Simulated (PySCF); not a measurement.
# Finite-field polarisability of Po (polonium, neutral)

[Xe] 4f14 5d10 6s2 6p4, high-spin 3P determinant. All numbers are calculated (PySCF 2.14, scalar relativity through the core potential, in aug-cc-pVDZ-PP with ECP60MDF (5s4p3d, 32 functions)). Frozen: 5s2 5p6 5d10. Energy changes in a uniform field (μhartree):

```
axis  F (au)        HF       MP2      CCSD   CCSD(T)
   x  0.0022   -95.653   -96.624   -97.048   -97.272
   x  0.0044  -382.707  -386.601  -388.299  -389.192
   y   0.002  -100.411  -103.475  -104.888  -105.436
   y   0.004  -401.837  -414.112  -419.777  -421.974
```

By symmetry the remaining axis equals x.

Task: Derive α along x at CCSD(T) from the two fields.

Result: With ΔE = −αF²/2 − γF⁴/24, α = −(16 ΔE(F) − ΔE(2F))/(6F²) = 40.19 bohr³.

Task: And the mean polarisability at each level?

Result: The components xx, yy, zz at CCSD(T) are 40.19, 52.71, 40.19, the third axis being equal by symmetry to one of the two computed. Means: HF 43.08, MP2 43.86, CCSD 44.21, CCSD(T) 44.36 bohr³. Reference: 44 ± 4 bohr³ (recommended; Schwerdtfeger and Nagle, table of static dipole polarizabilities (2023 update)).

Spin-orbit coupling is strong in this species (close to jj coupling), so the high-spin LS determinant is a model state, not a physical level.

A double-zeta set is small for polarisabilities.
